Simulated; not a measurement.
Sg V, configuration [Rn] 5f14 6d2. Method: Dirac Kohn-Sham, exchange-only LDA, spin-unpolarised, spherical densities, point nucleus; open shells fill j = l - 1/2 first; computed with a radial shooting solver on a logarithmic mesh with Libxc functionals.

Normalised radial functions P(r) = r R(r) (large component), r in bohr:

r,6p1/2,7s1/2,6d5/2
0.0005507,0.0191,0.0364,0.0000
0.0007523,0.0240,0.0430,0.0000
0.00102,0.0300,0.0501,0.0000
0.001382,0.0379,0.0574,0.0000
0.001888,0.0486,0.0645,0.0001
0.002559,0.0624,0.0699,0.0001
0.003495,0.0811,0.0722,0.0003
0.004737,0.1048,0.0687,0.0008
0.006472,0.1352,0.0561,0.0019
0.008771,0.1696,0.0321,0.0041
0.01189,0.2038,-0.0044,0.0089
0.01624,0.2261,-0.0506,0.0190
0.02201,0.2144,-0.0908,0.0376
0.03007,0.1398,-0.1022,0.0702
0.04075,-0.0085,-0.0588,0.1163
0.05523,-0.1967,0.0384,0.1659
0.07545,-0.3090,0.1332,0.1863
0.1023,-0.1846,0.1150,0.1248
0.1397,0.1793,-0.0537,-0.0438
0.1893,0.4250,-0.1948,-0.2215
0.2566,0.1587,-0.0757,-0.2224
0.3505,-0.4472,0.2156,0.0494
0.4751,-0.5429,0.2151,0.3461
0.649,0.1925,-0.1819,0.2994
0.8796,0.9600,-0.4184,-0.1276
1.202,1.0591,-0.0988,-0.6131
1.629,0.6431,0.4803,-0.8183
2.207,0.2319,0.7776,-0.6921
3.015,0.0434,0.5903,-0.3797
4.086,0.0038,0.2401,-0.1280
5.583,0.0001,0.0452,-0.0214
7.566,0.0000,0.0035,-0.0016

6p1/2: eigenvalue -98.781 eV, 4 radial nodes at r = 0.0402, 0.121, 0.279, 0.608 bohr, <r> = 1.17 bohr, 90 % of the charge inside 1.68 bohr. 7s1/2 (empty): eigenvalue -38.414 eV, 6 radial nodes at r = 0.0115, 0.0496, 0.129, 0.278, 0.572, 1.27 bohr, <r> = 2.45 bohr, 90 % of the charge inside 3.44 bohr. 6d5/2 (empty): eigenvalue -37.898 eV, 3 radial nodes at r = 0.130, 0.335, 0.815 bohr, <r> = 1.94 bohr, 90 % of the charge inside 2.85 bohr.

Cost: the run behind this took 0.33 s of wall time on one thread (processor not recorded).
